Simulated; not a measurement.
Values are calculated unless marked as measured or tabulated.
Ionisation ladder of uranium, from U88+ to U91+. Each ion is in the ground configuration listed by NIST, and IE = E(next ion) - E(this ion), with E = 0 for the bare nucleus. Code: a radial shooting solver on a logarithmic mesh with Libxc functionals. Model: Dirac Kohn-Sham, exchange-only PBE, spin-unpolarised, spherical densities, finite nucleus; Fermi nuclear charge, rms radius 5.8571 fm.

species  configuration  E (hartree)  IE, Delta-SCF (eV)  -e(HOMO) (eV)   HOMO  <r> HOMO (bohr)  IE, NIST (eV)    kind  error (eV)
U88+          [He] 2s2  -12041.1831               32505          32299  2s1/2           0.0545          32400  theory      +104.8
U89+          [He] 2s1  -10846.6545               32908          32709  2s1/2           0.0543          32837  theory       +71.7
U90+              [He]   -9637.3009              130319         129458  1s1/2           0.0136         129570  theory      +749.0
U91+               1s1   -4848.1685              131925         131166  1s1/2           0.0135       131816.2  theory      +109.2

Reference values: NIST Atomic Spectra Database (exp. = measured, semi-emp. = semi-empirical, theory = theoretical value adopted there). Errors are taken from the NIST values before rounding. The ionisation energy per charge of the ion left behind rises most, in proportion, at U90+ ([He]), from 365.65 to 1432.1 eV. Spin polarisation and multiplet splitting are left out, so open shells lie too high by an amount that depends on their filling.

Beside tabulated values, note that spin-unpolarised runs miss the spin-polarisation part of the exchange energy of open shells.

Cost: 4 timed runs behind this needed 0.01 to 0.02 s of wall time each, on one thread (processor not recorded).
